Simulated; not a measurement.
`C[C@@]12[C@H]3[C@H]4[C@H]5[C@@H]1[Hf]45321678([OH])([OH])[C@@H]2[C@H]1[C@H]6[C@@]7(C)[C@@H]28` and `C[C@@]12[C@H]3[C@H]4[C@H]5[C@@H]1[Zr]45321678([OH])([OH])[C@@H]2[C@H]1[C@H]6[C@@]7(C)[C@@H]28` differ in one element.

PBE0-D4/def2-TZVP geometries, multiplicity 1. Each molecule was computed in one conformer, which needn't be the lowest.

Elements past krypton have def2 core potentials.

| property | `C[C@@]12[C@H]3[C@H]4[C@H]5[C@@H]1[Hf]45321678([OH])([OH])[C@@H]2[C@H]1[C@H]6[C@@]7(C)[C@@H]28` |
| --- | --- |
| HOMO energy (ωB97M-V/def2-TZVPP) / eV | -8.38 |
| HOMO energy (PBE/def2-TZVPP) / eV | -5.36 |
| LUMO energy (PBE0/def2-TZVPP) / eV | -0.09 |
| LUMO energy (ωB97M-V/def2-TZVPP) / eV | 1.36 |
| LUMO energy (B3LYP/def2-TZVPP) / eV | -0.30 |
| HOMO–LUMO gap (PBE0/def2-TZVPP) / eV | 6.25 |

(1) Give the same properties after the change, and the shifts. (Estimate.)

## Answers

(1) The program gave:
```
                             property  `C[C@@]12[C@H]3[C@H]4[C@H]5[C@@H]1[Zr]45321678([OH])([OH])[C@@H]2[C@H]1[C@H]6[C@@]7(C)[C@@H]28`  shift
HOMO energy (ωB97M-V/def2-TZVPP) / eV                                                                                            -8.40  -0.02
    HOMO energy (PBE/def2-TZVPP) / eV                                                                                            -5.39  -0.03
   LUMO energy (PBE0/def2-TZVPP) / eV                                                                                            -0.32  -0.23
LUMO energy (ωB97M-V/def2-TZVPP) / eV                                                                                             1.11  -0.25
  LUMO energy (B3LYP/def2-TZVPP) / eV                                                                                            -0.54  -0.24
 HOMO–LUMO gap (PBE0/def2-TZVPP) / eV                                                                                             6.05  -0.20
```

B3LYP here is the variant with VWN-RPA as its local correlation; programs differ in this.

Positive LUMOs are unbound, so they and the gaps depend on the basis.

Wall times of runs on species here (31 atoms): PBE0-D4/def2-TZVPP single point (2 runs), 2.8 to 2.9 s each; B97M-V/def2-TZVPP single point (2 runs), 4.4 to 4.8 s each; wB97M-V/def2-TZVPP single point (2 runs), 6 s each; PBE0-D4/def2-TZVP relaxation (2 runs), 39 to 43 s each. They ran on one NVIDIA H100 GPU, with 11 threads of AMD EPYC 7R13 (where recorded). Some hosts were shared with other jobs. The program was a development build.
